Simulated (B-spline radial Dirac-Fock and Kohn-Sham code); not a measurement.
# Two-hole binding energies of Pa⁷⁺

System: Pa⁷⁺, configuration [Xe] 4f14 5d10 6s2 6p4.

Calculated with a radial B-spline solver, using Dirac-Fock ΔSCF + Breit + QED. U is the two-hole binding energy less the two single-hole energies, the effective repulsion of the holes after relaxation. Each two-hole energy is an average over J within one jj subconfiguration.

| holes | E(a) (eV) | E(b) (eV) | E(ab) (eV) | U (eV) |
| --- | --- | --- | --- | --- |
| 1s⁻¹ 2p1/2⁻¹ | 112690.9 | 20410.7 | 133717.4 | 615.8 |
| 1s⁻¹ 2p3/2⁻¹ | 112690.9 | 16828.2 | 129967.3 | 448.3 |
| 1s⁻¹ 3p3/2⁻¹ | 112690.9 | 4278.7 | ? | ? |
| 1s⁻¹ 3d5/2⁻¹ | 112690.9 | 3541.3 | 116370.0 | 137.8 |
| 2p1/2⁻¹ 3p3/2⁻¹ | 20410.7 | 4278.7 | 24822.0 | 132.6 |
| 2p3/2⁻¹ 3p1/2⁻¹ | 16828.2 | 5109.1 | 22081.2 | 143.9 |
| 2p3/2⁻¹ 3d3/2⁻¹ | 16828.2 | 3708.4 | 20680.7 | 144.1 |
| 3p1/2⁻² | 5109.1 | 5109.1 | 10328.3 | 110.1 |
| 3d5/2⁻² | 3541.3 | 3541.3 | 7187.1 | 104.5 |
| 4d3/2⁻² | 848.9 | 848.9 | 1741.9 | 44.0 |
| 4d3/2⁻¹ 4d5/2⁻¹ | 848.9 | 808.9 | 1702.0 | 44.2 |
| 4d5/2⁻² | 808.9 | 808.9 | 1661.0 | 43.3 |
| 4f7/2⁻² | 454.8 | 454.8 | 953.9 | 44.3 |
| 5d5/2⁻² | 185.6 | 185.6 | 393.3 | 22.2 |

**Question.** Give the missing two-hole energy and U.

**Answer.** E(ab) = 117120.8 eV and U = 151.2 eV.

Run: 85 s of CPU time on 1 thread of Neoverse-N1 (shared host), peak memory 0.61 GiB.
